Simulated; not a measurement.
trans-MnBr2(acac)2 (C₁₀H₁₄Br₂MnO₄) was relaxed with PBE-D4 (def2-SVP) in these states: charge -1 quintet, neutral quartet. The geometries follow in no particular order.

A:

```tsv
atom	x (Å)	y (Å)	z (Å)
Mn1	0.000	0.003	-0.001
Br2	1.108	-2.065	0.541
Br3	-1.108	2.073	-0.547
O4	-1.276	-0.959	-1.051
C5	-1.207	-1.253	-2.298
C6	-2.388	-2.025	-2.823
C7	-0.135	-0.903	-3.144
C8	0.992	-0.181	-2.701
C9	2.108	0.170	-3.649
O10	1.166	0.231	-1.499
H11	-2.300	-2.248	-3.901
H12	-2.485	-2.972	-2.254
H13	-3.314	-1.442	-2.638
H14	-0.180	-1.208	-4.197
H15	1.926	-0.206	-4.672
H16	3.059	-0.249	-3.263
H17	2.229	1.272	-3.674
O18	1.276	0.962	1.052
C19	1.207	1.252	2.300
C20	2.389	2.022	2.827
C21	0.136	0.901	3.146
C22	-0.991	0.181	2.701
C23	-2.110	-0.169	3.646
O24	-1.165	-0.228	1.497
H25	2.290	2.264	3.901
H26	3.312	1.428	2.664
H27	2.503	2.958	2.244
H28	0.181	1.201	4.200
H29	-1.924	0.196	4.672
H30	-2.242	-1.270	3.661
H31	-3.057	0.263	3.264
```

B:

```
atom   x (Å)   y (Å)   z (Å)
 Mn1   0.000   0.001   0.001
 Br2   0.770  -1.792  -1.786
 Br3  -0.771   1.795   1.788
  O4  -1.845  -0.160  -0.634
  C5  -2.400   0.519  -1.558
  C6  -3.846   0.157  -1.822
  C7  -1.780   1.539  -2.314
  C8  -0.436   1.933  -2.128
  C9   0.150   3.038  -2.981
 O10   0.371   1.435  -1.278
 H11  -4.304   0.770  -2.622
 H12  -3.904  -0.916  -2.098
 H13  -4.425   0.281  -0.884
 H14  -2.372   2.050  -3.084
 H15  -0.573   3.447  -3.712
 H16   1.038   2.645  -3.518
 H17   0.507   3.853  -2.319
 O18   1.844   0.161   0.636
 C19   2.401  -0.520   1.557
 C20   3.848  -0.162   1.819
 C21   1.780  -1.539   2.313
 C22   0.436  -1.932   2.129
 C23  -0.152  -3.035   2.984
 O24  -0.372  -1.432   1.280
 H25   4.301  -0.764   2.629
 H26   4.428  -0.304   0.884
 H27   3.911   0.915   2.077
 H28   2.373  -2.052   3.083
 H29   0.574  -3.450   3.709
 H30  -0.520  -3.846   2.322
 H31  -1.033  -2.638   3.528
```

Judge from the bond lengths which geometry belongs to which state (an estimate).

A is the neutral quartet (Mn1–Br2 2.408 Å, Mn1–Br3 2.411 Å, Mn1–O4 1.912 Å); B is the charge -1 quintet (Mn1–Br2 2.647 Å, Mn1–Br3 2.646 Å, Mn1–O4 1.957 Å).

The name describes the quartet; other states may take another shape.

Time and hardware: of two timed runs behind this (PBE-D4/def2-SVP relaxation; inputs of 31 atoms), the shorter took 35 s of wall time and the longer 37 s, on one NVIDIA H100 GPU, with 2 threads of AMD EPYC 7R13. Launch command: `dft run in.yaml --threads 2 --pin off --events-out ev --progress --plain --max-ram 32768MiB --backend cuda --devices 0, --max-vram 18GiB`. The hosts and some GPUs were shared, and the program was a development build.
